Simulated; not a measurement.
Species: cubic cage (HSiO1.5)7(2,2,2-trifluoroethylSiO1.5) (charge 0, multiplicity 1).

The numbers are results of PBE-D3(BJ)/def2-SVP, not measurements. No frequencies were computed at this level.

Input:
```yaml
crystal:
  periodic: [false, false, false]
  atoms:
    - { symbol: Si, position_ang: [1.356742, 0.169212, 1.075366] }
    - { symbol: Si, position_ang: [-0.802902, 2.329494, 1.074801] }
    - { symbol: Si, position_ang: [-2.981312, 0.141347, 1.06839] }
    - { symbol: Si, position_ang: [-0.809269, -2.036663, 1.079267] }
    - { symbol: Si, position_ang: [1.382663, 0.152587, -2.014736] }
    - { symbol: Si, position_ang: [-0.798677, 2.321307, -2.012597] }
    - { symbol: Si, position_ang: [-2.973171, 0.141302, -2.010643] }
    - { symbol: Si, position_ang: [-0.79069, -2.034364, -2.003154] }
    - { symbol: O, position_ang: [0.545869, 1.514257, 1.454396] }
    - { symbol: O, position_ang: [0.504984, -1.15067, 1.426348] }
    - { symbol: O, position_ang: [1.842869, 0.186367, -0.459298] }
    - { symbol: O, position_ang: [-2.120757, 1.465657, 1.415894] }
    - { symbol: O, position_ang: [-0.785294, 2.798737, -0.467561] }
    - { symbol: O, position_ang: [-2.146833, -1.198065, 1.417978] }
    - { symbol: O, position_ang: [-3.466663, 0.145698, -0.471401] }
    - { symbol: O, position_ang: [-0.794839, -2.516869, -0.459962] }
    - { symbol: O, position_ang: [0.534823, 1.480231, -2.368862] }
    - { symbol: O, position_ang: [0.540932, -1.182855, -2.343217] }
    - { symbol: O, position_ang: [-2.132584, 1.478542, -2.354435] }
    - { symbol: O, position_ang: [-2.123764, -1.19038, -2.351043] }
    - { symbol: H, position_ang: [-0.815026, 3.51081, 1.902066] }
    - { symbol: H, position_ang: [-4.159216, 0.153354, 1.900476] }
    - { symbol: H, position_ang: [-0.78096, -3.202677, 1.924642] }
    - { symbol: H, position_ang: [2.577766, 0.151792, -2.819069] }
    - { symbol: H, position_ang: [-0.803179, 3.504926, -2.836613] }
    - { symbol: H, position_ang: [-4.148675, 0.137706, -2.846323] }
    - { symbol: H, position_ang: [-0.7873, -3.212253, -2.834729] }
    - { symbol: C, position_ang: [2.9045, 0.173842, 2.169839] }
    - { symbol: C, position_ang: [3.736001, -1.047594, 1.941843] }
    - { symbol: F, position_ang: [4.167071, -1.174362, 0.677726] }
    - { symbol: F, position_ang: [4.854691, -1.053859, 2.701023] }
    - { symbol: F, position_ang: [3.100997, -2.190973, 2.24035] }
    - { symbol: H, position_ang: [2.641002, 0.196065, 3.224884] }
    - { symbol: H, position_ang: [3.530502, 1.03795, 1.958453] }
basis:
  gaussian: { orbitals: def2-svp }
hamiltonian:
  xc: pbe
  dispersion: d3bj
relax:
  max_steps: 150
  f_tol: 0.02
scf:
  lower_state_search: "off"
```

Output:

```
Functional definition: PBE
these checks for a lower state are left out or cut short: stability, starts, cluster_reference, orbital_swaps, neighbouring_geometries, increment
4566 factors; their error is unknown
mean field evaluation 1: about -97816.7450 eV, gradient 1.8e2 eV
mean field evaluation 2: about -97696.7482 eV, gradient 3.1e2 eV
mean field evaluation 4: about -97872.4470 eV, gradient 1.3e1 eV
mean field evaluation 8: about -97872.7945 eV, gradient 3.3e-1 eV
mean field evaluation 16: about -97872.4667 eV, gradient 1.2e-3 eV
mean field -97872.46670751 eV, -3596.7468111602 hartree, gradient 6.0e-6 eV, S^2 0.000000; 0 other end points of the search recorded, 0 dependent functions left out
reference -97872.46677323 eV, -3596.7468135757 hartree; 128, 128 occupied and 299, 299 virtual orbitals, 4566 factors
relax step   1: F+E_penalty+E_count = -97874.18197261 eV  Δ(F+E_penalty+E_count) = +0.000e0 eV  max|allowed force component| = 2.206e0 eV/Å  Δτ_max = 0.0000 Å  (22 SCF iters, accepted)
these checks for a lower state are left out or cut short: stability, starts, cluster_reference, orbital_swaps, neighbouring_geometries, increment
4566 factors; their error is unknown
mean field evaluation 32: about -97873.4846 eV, gradient 1.8e-6 eV
mean field -97873.48456361 eV, -3596.7842166819 hartree, gradient 1.8e-6 eV, S^2 0.000000; 0 other end points of the search recorded, 0 dependent functions left out
reference -97873.48463018 eV, -3596.7842191285 hartree; 128, 128 occupied and 299, 299 virtual orbitals, 4566 factors
relax step   2: F+E_penalty+E_count = -97875.15214332 eV  Δ(F+E_penalty+E_count) = -9.702e-1 eV  max|allowed force component| = 1.312e0 eV/Å  Δτ_max = 0.0900 Å  (20 SCF iters, accepted)
these checks for a lower state are left out or cut short: stability, starts, cluster_reference, orbital_swaps, neighbouring_geometries, increment
4566 factors; their error is unknown
mean field -97873.76232750 eV, -3596.7944243169 hartree, gradient 1.2e-6 eV, S^2 0.000000; 0 other end points of the search recorded, 0 dependent functions left out
reference -97873.76239497 eV, -3596.7944267962 hartree; 128, 128 occupied and 299, 299 virtual orbitals, 4566 factors
relax step   3: F+E_penalty+E_count = -97875.37806148 eV  Δ(F+E_penalty+E_count) = -2.259e-1 eV  max|allowed force component| = 9.519e-1 eV/Å  Δτ_max = 0.1129 Å  (20 SCF iters, accepted)
these checks for a lower state are left out or cut short: stability, starts, cluster_reference, orbital_swaps, neighbouring_geometries, increment
4566 factors; their error is unknown
mean field -97873.80737972 eV, -3596.7960799555 hartree, gradient 2.0e-6 eV, S^2 0.000000; 0 other end points of the search recorded, 0 dependent functions left out
reference -97873.80744715 eV, -3596.7960824333 hartree; 128, 128 occupied and 299, 299 virtual orbitals, 4566 factors
relax step   4: F+E_penalty+E_count = -97875.42551895 eV  Δ(F+E_penalty+E_count) = -4.746e-2 eV  max|allowed force component| = 5.161e-1 eV/Å  Δτ_max = 0.0784 Å  (20 SCF iters, accepted)
these checks for a lower state are left out or cut short: stability, starts, cluster_reference, orbital_swaps, neighbouring_geometries, increment
4566 factors; their error is unknown
mean field -97873.83739048 eV, -3596.7971828303 hartree, gradient 1.8e-6 eV, S^2 0.000000; 0 other end points of the search recorded, 0 dependent functions left out
reference -97873.83745793 eV, -3596.7971853090 hartree; 128, 128 occupied and 299, 299 virtual orbitals, 4566 factors
relax step   5: F+E_penalty+E_count = -97875.45749464 eV  Δ(F+E_penalty+E_count) = -3.198e-2 eV  max|allowed force component| = 6.780e-2 eV/Å  Δτ_max = 0.0378 Å  (21 SCF iters, accepted)
these checks for a lower state are left out or cut short: stability, starts, cluster_reference, orbital_swaps, neighbouring_geometries, increment
4566 factors; their error is unknown
mean field -97873.83713370 eV, -3596.7971733941 hartree, gradient 1.8e-6 eV, S^2 0.000000; 0 other end points of the search recorded, 0 dependent functions left out
reference -97873.83720108 eV, -3596.7971758700 hartree; 128, 128 occupied and 299, 299 virtual orbitals, 4566 factors
relax step   6: F+E_penalty+E_count = -97875.45798376 eV  Δ(F+E_penalty+E_count) = -4.891e-4 eV  max|allowed force component| = 2.879e-2 eV/Å  Δτ_max = 0.0131 Å  (22 SCF iters, accepted)
these checks for a lower state are left out or cut short: stability, starts, cluster_reference, orbital_swaps, neighbouring_geometries, increment
4566 factors; their error is unknown
mean field evaluation 64: about -97873.8370 eV, gradient 4.9e-4 eV
mean field -97873.83695608 eV, -3596.7971668665 hartree, gradient 1.2e-6 eV, S^2 0.000000; 0 other end points of the search recorded, 0 dependent functions left out
reference -97873.83702343 eV, -3596.7971693414 hartree; 128, 128 occupied and 299, 299 virtual orbitals, 4566 factors
relax step   7: F+E_penalty+E_count = -97875.45806864 eV  Δ(F+E_penalty+E_count) = -8.488e-5 eV  max|allowed force component| = 7.608e-3 eV/Å  Δτ_max = 0.0064 Å  (14 SCF iters, accepted)
Total energy: -97875.45813598 eV, -3596.8567441291 hartree
Atom 0 at     1.427473     0.154792     1.110626 Å, force    -0.007608     0.001505    -0.003844 eV/Å
Atom 1 at    -0.790831     2.395486     1.128630 Å, force    -0.004899     0.001467    -0.002351 eV/Å
Atom 2 at    -3.068420     0.139639     1.120590 Å, force    -0.000549     0.001624    -0.000090 eV/Å
Atom 3 at    -0.832096    -2.116153     1.108537 Å, force    -0.001411     0.002333     0.000486 eV/Å
Atom 4 at     1.431217     0.150048    -2.090932 Å, force    -0.001791     0.001461     0.000817 eV/Å
Atom 5 at    -0.808171     2.402739    -2.076871 Å, force    -0.000895     0.001036     0.000972 eV/Å
Atom 6 at    -3.074896     0.161171    -2.067289 Å, force     0.000699    -0.002457    -0.001145 eV/Å
Atom 7 at    -0.822554    -2.105728    -2.078388 Å, force    -0.001715     0.000648    -0.000833 eV/Å
Atom 8 at     0.586486     1.536447     1.495215 Å, force     0.002240     0.002615     0.003045 eV/Å
Atom 9 at     0.497945    -1.177023     1.431150 Å, force     0.002508    -0.000306    -0.001289 eV/Å
Atom 10 at     1.859214     0.187100    -0.487522 Å, force     0.000987     0.000209     0.001910 eV/Å
Atom 11 at    -2.130684     1.470943     1.448752 Å, force     0.003377    -0.002762     0.000191 eV/Å
Atom 12 at    -0.771655     2.830740    -0.472229 Å, force     0.003180    -0.002927     0.000505 eV/Å
Atom 13 at    -2.209858    -1.246677     1.435912 Å, force    -0.001263    -0.001064    -0.001037 eV/Å
Atom 14 at    -3.536885     0.162476    -0.472007 Å, force    -0.001195     0.000692     0.000212 eV/Å
Atom 15 at    -0.820579    -2.576634    -0.485867 Å, force     0.002215    -0.001610    -0.000847 eV/Å
Atom 16 at     0.536966     1.503427    -2.451439 Å, force    -0.000889    -0.001007    -0.002141 eV/Å
Atom 17 at     0.540725    -1.214947    -2.403554 Å, force     0.001490    -0.002385     0.000858 eV/Å
Atom 18 at    -2.180069     1.522283    -2.391462 Å, force    -0.000988     0.001515    -0.000409 eV/Å
Atom 19 at    -2.175728    -1.195861    -2.393075 Å, force     0.001231     0.002858     0.002549 eV/Å
Atom 20 at    -0.824818     3.614444     1.967360 Å, force    -0.001099     0.000801    -0.000175 eV/Å
Atom 21 at    -4.271606     0.169664     1.981409 Å, force    -0.000110    -0.000395     0.000277 eV/Å
Atom 22 at    -0.802932    -3.320871     1.966278 Å, force     0.000448    -0.000439     0.000637 eV/Å
Atom 23 at     2.653001     0.139208    -2.924707 Å, force     0.000789     0.000331    -0.000246 eV/Å
Atom 24 at    -0.816544     3.628420    -2.905849 Å, force    -0.000048     0.000129    -0.000301 eV/Å
Atom 25 at    -4.283094     0.161166    -2.921506 Å, force    -0.000357    -0.000502    -0.000346 eV/Å
Atom 26 at    -0.833721    -3.308405    -2.939993 Å, force     0.000027    -0.000120    -0.000243 eV/Å
Atom 27 at     2.960061     0.135726     2.183523 Å, force     0.005072    -0.001326     0.002290 eV/Å
Atom 28 at     3.866110    -1.066124     2.032006 Å, force     0.003585    -0.000851     0.003731 eV/Å
Atom 29 at     4.316372    -1.197731     0.759895 Å, force     0.001999     0.001697    -0.003213 eV/Å
Atom 30 at     4.956044    -0.971169     2.833761 Å, force    -0.004013    -0.003011    -0.004926 eV/Å
Atom 31 at     3.230703    -2.218325     2.356627 Å, force    -0.001554    -0.000243     0.004361 eV/Å
Atom 32 at     2.643316     0.202345     3.243580 Å, force     0.000710     0.001180    -0.000794 eV/Å
Atom 33 at     3.549810     1.046980     1.958937 Å, force    -0.000174    -0.000694     0.001391 eV/Å
Dipole moment:    -0.205534     0.283690     0.042179 e Å
Checks for a lower state left out: stability, starts, cluster_reference, orbital_swaps, neighbouring_geometries, increment
```

Cost: roughly 5 core-minutes.
